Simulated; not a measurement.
Values are calculated unless marked as measured or tabulated.
The ruthenium ion Ru4+, configuration [Kr] 4d3 5p1 (not the ground configuration). Code: a radial shooting solver on a logarithmic mesh with Libxc functionals. Model: Dirac Kohn-Sham, AM05, spin-unpolarised, spherical densities, point nucleus; open shells fill j = l - 1/2 first.

Unscreened Slater integrals over Kohn-Sham orbitals (cm^-1). Large and small components are both included. Empty in this configuration: 4d5/2.

\begin{tabular}{lr}
integral & value \\ \hline
F0(5p1/2,5p1/2) & 76346 \\
F0(5p1/2,4d3/2) & 92575 \\
G1(5p1/2,4d3/2) & 12117 \\
F0(5p1/2,4p3/2) & 95275 \\
G2(5p1/2,4p3/2) & 7407.6 \\
F0(5p1/2,4p1/2) & 95585 \\
G0(5p1/2,4p1/2) & 5657.5 \\
F0(5p1/2,4d5/2) & 92461 \\
G3(5p1/2,4d5/2) & 11174 \\
F0(4d3/2,4d3/2) & 149360 \\
F2(4d3/2,4d3/2) & 76270 \\
F0(4d3/2,4p3/2) & 162740 \\
F2(4d3/2,4p3/2) & 82375 \\
G1(4d3/2,4p3/2) & 104150 \\
G3(4d3/2,4p3/2) & 64274 \\
F0(4d3/2,4p1/2) & 164250 \\
G1(4d3/2,4p1/2) & 103690 \\
F0(4d3/2,4d5/2) & 148810 \\
F2(4d3/2,4d5/2) & 75998 \\
G2(4d3/2,4d5/2) & 75964 \\
G4(4d3/2,4d5/2) & 50326 \\
F0(4p3/2,4p3/2) & 180750 \\
F2(4p3/2,4p3/2) & 95366 \\
F0(4p3/2,4p1/2) & 182890 \\
G2(4p3/2,4p1/2) & 96261 \\
F0(4p3/2,4d5/2) & 162010 \\
F2(4p3/2,4d5/2) & 81844 \\
G1(4p3/2,4d5/2) & 103320 \\
G3(4p3/2,4d5/2) & 63742 \\
F0(4p1/2,4p1/2) & 185130 \\
F0(4p1/2,4d5/2) & 163500 \\
G3(4p1/2,4d5/2) & 63291 \\
F0(4d5/2,4d5/2) & 148260 \\
F2(4d5/2,4d5/2) & 75738 \\
F4(4d5/2,4d5/2) & 50176 \\
\end{tabular}

Timing: the run behind this took 0.18 s (wall time) on one thread (processor not recorded).
